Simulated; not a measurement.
The same group exchange along the group B, Al, Ga, In.

Gas-phase electronic energies from the program, PBE0-D4/def2-TZVP geometries. CCSD(T)/CBS adds triple-zeta CCSD(T) − MP2 to the extrapolated MP2 energy (def2 sets, frozen cores). This one scheme is used for every species. Functionals use def2-TZVPP. B3LYP here is the variant with VWN-RPA as its local correlation; programs differ in this. def2 core potentials past Kr. For Ga, In outer-core shells are correlated without core-valence functions, which leaves a few kJ/mol of doubt a bond. Scalar relativity is left out up to krypton. Each species was taken in one conformer, which may not be the lowest.

```tsv
reaction	r2SCAN-D4 (kJ/mol)	B3LYP-D4 (kJ/mol)
`[SiH3]OB(Cl)Cl` + `C=C[SiH2][SiH3]` → `C=C[SiH]([SiH3])[SiH3]` + `OB(Cl)Cl`	72	80
`[SiH3][O][Al]([Cl])[Cl]` + `C=C[SiH2][SiH3]` → `C=C[SiH]([SiH3])[SiH3]` + `[OH][Al]([Cl])[Cl]`	92	99
`[SiH3][O][Ga]([Cl])[Cl]` + `C=C[SiH2][SiH3]` → `C=C[SiH]([SiH3])[SiH3]` + `[OH][Ga]([Cl])[Cl]`	81	89
`[SiH3][O][In]([Cl])[Cl]` + `C=C[SiH2][SiH3]` → `C=C[SiH]([SiH3])[SiH3]` + `[OH][In]([Cl])[Cl]`	81	87
```

Q: Give the CCSD(T)/CBS values in the same order. (An estimate is asked.)

A: The calculation gave: 81, 99, 90, 92 kJ/mol.

Largest T1 diagnostic: 0.014, for `[OH][In]([Cl])[Cl]`.

Wall-clock times of runs on species here: PBE0-D4/def2-TZVP vibrational analysis (9 runs), 37 s to 2.8 min each. They ran on 2 to 4 threads of various AMD EPYC and Arm Neoverse processors (where recorded), plus one NVIDIA H100 GPU for one of the runs. Some shared hosts and GPUs; development build.
